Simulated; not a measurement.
Geometry optimisation, DFT PBEsol, scalar-relativistic, plane waves, PAW.

input.yaml

```yaml
crystal:
  lattice:
    - [7.67918, 0.0, 0.0]
    - [0.0, 7.67918, 0.0]
    - [0.0, 0.0, 20.2555]
  atoms:
    - { symbol: H, position: [0.409392, 0.0, 0.0493693] }
    - { symbol: H, position: [0.090608, 0.0, 0.0493693] }
    - { symbol: H, position: [0.909392, 0.0, 0.0493693] }
    - { symbol: H, position: [0.590608, 0.0, 0.0493693] }
    - { symbol: H, position: [0.409392, 0.5, 0.0493693] }
    - { symbol: H, position: [0.090608, 0.5, 0.0493693] }
    - { symbol: H, position: [0.909392, 0.5, 0.0493693] }
    - { symbol: H, position: [0.590608, 0.5, 0.0493693] }
    - { symbol: Si, position: [0.25, 0.0, 0.0920984] }
    - { symbol: Si, position: [0.75, 0.0, 0.0920984] }
    - { symbol: Si, position: [0.25, 0.5, 0.0920984] }
    - { symbol: Si, position: [0.75, 0.5, 0.0920984] }
    - { symbol: Si, position: [0.25, 0.25, 0.1591173] }
    - { symbol: Si, position: [0.75, 0.25, 0.1591173] }
    - { symbol: Si, position: [0.25, 0.75, 0.1591173] }
    - { symbol: Si, position: [0.75, 0.75, 0.1591173] }
    - { symbol: Si, position: [0.0, 0.25, 0.2261361] }
    - { symbol: Si, position: [0.5, 0.25, 0.2261361] }
    - { symbol: Si, position: [0.0, 0.75, 0.2261361] }
    - { symbol: Si, position: [0.5, 0.75, 0.2261361] }
    - { symbol: Si, position: [0.0, 0.0, 0.2931549] }
    - { symbol: Si, position: [0.5, 0.0, 0.2931549] }
    - { symbol: Si, position: [0.0, 0.5, 0.2931549] }
    - { symbol: Si, position: [0.5, 0.5, 0.2931549] }
    - { symbol: Si, position: [0.25, 0.0969069, 0.358199] }
    - { symbol: Si, position: [0.75, 0.0969069, 0.358199] }
    - { symbol: Si, position: [0.25, 0.4030931, 0.3404261] }
    - { symbol: Si, position: [0.75, 0.4030931, 0.3404261] }
    - { symbol: W, position: [0.0861127, 0.8837161, 0.5235862] }
    - { symbol: F, position: [0.0861127, 0.8837161, 0.4332404] }
    - { symbol: F, position: [0.0589742, 0.6469597, 0.5235862] }
    - { symbol: F, position: [0.3228691, 0.8565775, 0.5235862] }
    - { symbol: F, position: [0.1132512, 1.1204725, 0.5235862] }
    - { symbol: F, position: [-0.1506437, 0.9108546, 0.5235862] }
    - { symbol: F, position: [0.0861127, 0.8837161, 0.613932] }
basis:
  ecutwfc: 420.0
kpoints:
  mp_grid: { grid: [2, 2, 1] }
hamiltonian:
  xc: pbesol
  pseudopotentials: { kind: paw, paw: { folder: soft_1 } }
scf:
  occupations: { method: fermi_dirac, width: 0.02 }
  lower_state_search: "off"
relax:
  f_tol: 0.03
  max_steps: 60
  adjacent_minimum: "off"
  constraints: [{ sites: [0, 1, 2, 3, 4, 5, 6, 7, 8, 9, 10, 11] }]
```

Run as:

```bash
$ dft run input.yaml --threads 2 --pin off --max-ram 5120MiB --backend cpu --events-out ev --progress --plain --runs-dir out
```

Task: Where does it end, and by what steps?

Result: The forces met the threshold. The force dipped under the threshold on the way, but the program's further checks kept it going. Limits of this set-up: coarse k mesh, slab without dipole correction, no dispersion correction for a molecule that may bind weakly, PAW files made for another functional. After 35 steps the energy has fallen by 1.192 eV; F35 moved furthest, 2.56 Å.

```json
{"step": "0", "energy less start (eV)": "0.0000", "largest force component (eV/Å)": "1.494", "accepted": "yes"}
{"step": "2", "energy less start (eV)": "-0.9240", "largest force component (eV/Å)": "0.514", "accepted": "yes"}
{"step": "4", "energy less start (eV)": "-1.0863", "largest force component (eV/Å)": "0.177", "accepted": "yes"}
{"step": "6", "energy less start (eV)": "-1.1206", "largest force component (eV/Å)": "0.081", "accepted": "yes"}
{"step": "8", "energy less start (eV)": "-1.1335", "largest force component (eV/Å)": "0.126", "accepted": "yes"}
{"step": "10", "energy less start (eV)": "-1.1422", "largest force component (eV/Å)": "0.142", "accepted": "yes"}
{"step": "12", "energy less start (eV)": "-1.1462", "largest force component (eV/Å)": "0.019", "accepted": "yes"}
{"step": "14", "energy less start (eV)": "-1.1469", "largest force component (eV/Å)": "0.013", "accepted": "yes"}
{"step": "16", "energy less start (eV)": "-1.1499", "largest force component (eV/Å)": "0.159", "accepted": "yes"}
{"step": "18", "energy less start (eV)": "-1.1556", "largest force component (eV/Å)": "0.124", "accepted": "yes"}
{"step": "20", "energy less start (eV)": "-1.1610", "largest force component (eV/Å)": "0.176", "accepted": "yes"}
{"step": "22", "energy less start (eV)": "-1.1684", "largest force component (eV/Å)": "0.196", "accepted": "yes"}
{"step": "24", "energy less start (eV)": "-1.1767", "largest force component (eV/Å)": "0.192", "accepted": "yes"}
{"step": "26", "energy less start (eV)": "-1.1836", "largest force component (eV/Å)": "0.098", "accepted": "yes"}
{"step": "28", "energy less start (eV)": "-1.1872", "largest force component (eV/Å)": "0.061", "accepted": "yes"}
{"step": "30", "energy less start (eV)": "-1.1898", "largest force component (eV/Å)": "0.061", "accepted": "yes"}
{"step": "32", "energy less start (eV)": "-1.1918", "largest force component (eV/Å)": "0.031", "accepted": "yes"}
{"step": "34", "energy less start (eV)": "-1.1924", "largest force component (eV/Å)": "0.013", "accepted": "yes"}
{"step": "35", "energy less start (eV)": "-1.1924", "largest force component (eV/Å)": "0.014", "accepted": "yes"}
```

```xyz
35
Lattice="7.6792 0.0000 0.0000 0.0000 7.6792 0.0000 0.0000 0.0000 20.2555" Properties=species:S:1:pos:R:3
H 3.144 0.000 1.000
H 0.696 0.000 1.000
H 6.983 0.000 1.000
H 4.535 0.000 1.000
H 3.144 3.840 1.000
H 0.696 3.840 1.000
H 6.983 3.840 1.000
H 4.535 3.840 1.000
Si 1.920 0.000 1.865
Si 5.759 0.000 1.865
Si 1.920 3.840 1.865
Si 5.759 3.840 1.865
Si 1.922 1.923 3.155
Si 5.757 1.923 3.155
Si 1.920 5.755 3.256
Si 5.759 5.755 3.255
Si 0.000 1.867 4.450
Si 3.840 1.869 4.467
Si 0.000 5.784 4.641
Si 3.840 5.783 4.644
Si 0.000 0.074 5.950
Si 3.840 0.070 5.962
Si 0.000 3.778 5.902
Si 3.840 3.786 5.923
Si 1.915 0.497 7.260
Si 5.764 0.498 7.261
Si 1.919 2.671 6.538
Si 5.761 2.671 6.538
W 0.013 5.472 10.056
F 1.314 5.393 8.728
F 0.012 3.621 10.152
F 1.326 5.548 11.348
F 0.015 7.315 9.894
F -1.290 5.395 8.729
F -1.303 5.549 11.347
```

Run time: 7.4 min on 2 threads of Arm Neoverse V2 (shared host), peak memory 1.9 GiB.
